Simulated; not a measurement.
Results of a calculation; reference values are marked as such.
Charge is removed step by step from the 4f7/2 level of the radium ion Ra22+, starting from [Kr] 4d10 4f(5/2: 6, 7/2: 8) 5s2 5p4. Code: a radial shooting solver on a logarithmic mesh with Libxc functionals. Model: Dirac Kohn-Sham, PBE, spin-unpolarised, spherical densities, point nucleus; open shells fill j = l - 1/2 first.

removed (e)  E - E(0) (eV)  eigenvalue (eV)  E minus straight line (eV)
0                    0.000          -764.22                       0.000
0.125               95.939          -770.81                      -2.904
0.25                192.70          -777.42                      -4.984
0.375               290.30          -784.05                      -6.236
0.5                 388.72          -790.70                      -6.658
0.625               487.97          -797.37                      -6.247
0.75                588.06          -804.05                      -5.002
0.875               688.99          -810.76                      -2.921
1                   790.75          -817.48                       0.000

Removing the whole electron costs 790.75 eV by Delta-SCF, against 764.22 eV from minus the eigenvalue at the starting occupation. Slater's transition state (half an electron removed) gives 790.70 eV. Integrating minus the eigenvalue over the occupation (Janak's theorem) gives 790.75 eV. The mean slope of the eigenvalue, de/dn, is 53.3 eV per electron.

Time and hardware: 9 timed runs behind this took 0.14 to 0.15 s of wall time each (median 0.15 s), on one thread (processor not recorded).
